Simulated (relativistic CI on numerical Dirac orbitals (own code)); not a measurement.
Electric-dipole lines of Fr11+

Method of calculation: Dirac-Coulomb-Breit CI, KLI orbitals optimised for each configuration, model QED (radiative potential, 1s self-energy scaled to tabulated hydrogen-like ionisation energies), unscaled Slater integrals (own radial code, finite nucleus).

Configurations in the expansion (outside the closed core [Kr] 4d10 4f14): 5s2.5p6.5d8, 5s2.5p6.5d7.6s, 5s2.5p6.5d7.5f, 5s2.5p5.5d9, 5s2.5p6.5d7.6p, 5s2.5p6.5d7.5g, 5s2.5p6.5d6.6s.6p, 5s2.5p6.5d6.5f.6s, 5s.5p6.5d9, 5s2.5p5.5d8.5f, 5s2.5p6.5d7.6d, 5s2.5p6.5d7.7s, 5s2.5p6.5d7.7p, 5s2.5p5.5d8.5g, 5s2.5p6.5d7.6f, 5s2.5p5.5d8.6s, 5s2.5p6.5d7.7d, 5p6.5d10, 5s.5p6.5d8.5f, 5s2.5p6.5d7.8s, 5s2.5p6.5d6.5g.6p, 5s2.5p6.5d7.8p, 5s2.5p6.5d7.6g, 5s2.5p5.5d8.6p, 5p6.5d9.5f, 5s2.5p6.5d6.6s2, 5s2.5p6.5d5.5f.6s2, 5s2.5p6.5d5.6s2.6p, 5s2.5p6.5d5.5g.6s2. Double excitations out of closed p, d and f shells are left out; levels of such configurations are missing from the list, as are those of other unlisted configurations, and high levels can miss mixing partners. These lack a partner that the ground configuration has and come out too high: 5s2.5p5.5d8.5f, 5s2.5p5.5d8.5g, 5s2.5p5.5d8.6s, 5s2.5p5.5d8.6p.

```tsv
λ vac (nm)	Lower	Upper	A (s⁻¹)	E lower (cm⁻¹)	E upper (cm⁻¹)
11.211	5s2.5p6.5d8 3F_4 [1]	5s2.5p6.5d7.5f 3D°_3 [379]	1.29e+12	0	891943
11.350	5s2.5p6.5d8 1D_2 [2]	5s2.5p6.5d7.5f 1D°_2 [382]	1.00e+12	13767	894852
11.387	5s2.5p6.5d8 1D_2 [2]	5s2.5p6.5d7.5f 3D°_3 [379]	5.83e+11	13767	891943
11.454	5s2.5p6.5d8 1D_2 [2]	5s2.5p6.5d7.5f 3F°_2 [373]	9.46e+11	13767	886833
11.475	5s2.5p6.5d8 3F_4 [1]	5s2.5p6.5d7.5f 3D°_3 [360]	5.32e+11	0	871466
11.525	5s2.5p6.5d8 3F_4 [1]	5s2.5p6.5d7.5f 3F°_4 [359]	2.00e+12	0	867680
11.559	5s2.5p6.5d8 1D_2 [2]	5s2.5p6.5d7.5f 3S°_1 [367]	1.45e+12	13767	878900
11.575	5s2.5p6.5d8 3F_4 [1]	5s2.5p6.5d7.5f 3G°_5 [357]	2.01e+12	0	863919
11.602	5s2.5p6.5d8 3F_3 [3]	5s2.5p6.5d7.5f 3G°_4 [389]	1.98e+12	41095	902989
11.659	5s2.5p6.5d8 1D_2 [2]	5s2.5p6.5d7.5f 3D°_3 [360]	1.38e+12	13767	871466
11.712	5s2.5p6.5d8 3P_2 [5]	5s2.5p6.5d7.5f 3S°_1 [397]	7.81e+11	54250	908075
11.805	5s2.5p6.5d8 3P_1 [6]	5s2.5p6.5d7.5f 3S°_1 [397]	8.47e+11	60961	908075
11.938	5s2.5p6.5d8 3P_2 [5]	5s2.5p6.5d7.5f 3D°_3 [379]	1.27e+11	54250	891943
11.940	5s2.5p6.5d8 3P_0 [4]	5s2.5p6.5d7.5f 3S°_1 [367]	3.41e+11	41352	878900
12.482	5s2.5p6.5d8 3F_2 [8]	5s2.5p6.5d7.5f 1D°_2 [382]	4.02e+11	93705	894852
12.608	5s2.5p6.5d8 3F_2 [8]	5s2.5p6.5d7.5f 3F°_2 [373]	3.77e+11	93705	886833
12.744	5s2.5p6.5d8 3F_3 [3]	5s2.5p6.5d7.5f 3F°_3 [338]	3.29e+11	41095	825769
12.778	5s2.5p6.5d8 3F_3 [3]	5s2.5p6.5d7.5f 3P°_2 [335]	1.44e+11	41095	823680
12.997	5s2.5p6.5d8 3P_2 [5]	5s2.5p6.5d7.5f 3P°_2 [335]	2.10e+11	54250	823680
13.014	5s2.5p6.5d8 3F_2 [8]	5s2.5p6.5d7.5f 1P°_1 [356]	5.21e+11	93705	862102
13.135	5s2.5p6.5d8 1G_4 [7]	5s2.5p6.5d7.5f 3F°_3 [338]	2.26e+11	64460	825769
15.186	5s2.5p6.5d8 3F_4 [1]	5s2.5p6.5d7.6p 3D°_3 [79]	5.74e+10	0	658502
15.493	5s2.5p6.5d8 3F_4 [1]	5s2.5p6.5d7.6p 3F°_4 [72]	6.96e+10	0	645462
16.007	5s2.5p6.5d8 3F_4 [1]	5s2.5p6.5d7.6p 3G°_5 [65]	3.15e+10	0	624723
32.663	5s2.5p6.5d7.6p 3G°_5 [45]	5s2.5p6.5d7.6d 3H_6 [358]	4.35e+10	559459	865615
41.624	5s2.5p6.5d7.6p 5G°_6 [68]	5s2.5p6.5d7.6d 5H_7 [365]	3.16e+10	637461	877706
43.197	5s2.5p6.5d7.6s 5F_5 [10]	5s2.5p6.5d7.6p 5G°_6 [68]	1.29e+10	405963	637461
43.707	5s2.5p6.5d7.6s 5F_4 [16]	5s2.5p6.5d7.6p 5G°_5 [105]	1.17e+10	448696	677494
44.063	5s2.5p6.5d7.6s 3G_5 [19]	5s2.5p6.5d7.6p 3H°_6 [117]	1.13e+10	462682	689627
44.673	5s2.5p6.5d7.6s 3H_6 [25]	5s2.5p6.5d7.6p 3I°_7 [132]	1.15e+10	475354	699204
```

Terms are leading LS components. Brackets give the number of a level in order of energy, since labels repeat. The list gives strong lines, with weight on those to low levels, without lines whose two gauges differ by over a factor of 2.5, among the lowest 400 of 7664 levels, so that lines to higher ones, which can be the strongest, are missing. Levels whose partners in the same complex of configurations lie outside the list can be far off, and so can their lines. Rates are taken at the computed energies, electric ones in the length gauge.

At this charge energies of transitions that change n are usually good to better than 1 %, and those within a shell (Δn = 0) to a few per cent. Terms inside the open d or f shell come out 10 to 20 % too wide with unscaled integrals. Levels and lines within the n = 5 or 6 shells can be off by up to 10 % or somewhat more, and those that change n by about 2 %, since core polarisation is missing.

LS names give the leading component of a level, which can be under half, so a name can repeat, a term be missing and a line seem to break the LS rules.

The run behind this took 7 s of wall time on one thread of AMD EPYC 9R45 (Zen 5). The host was shared with other jobs, which can slow a run.
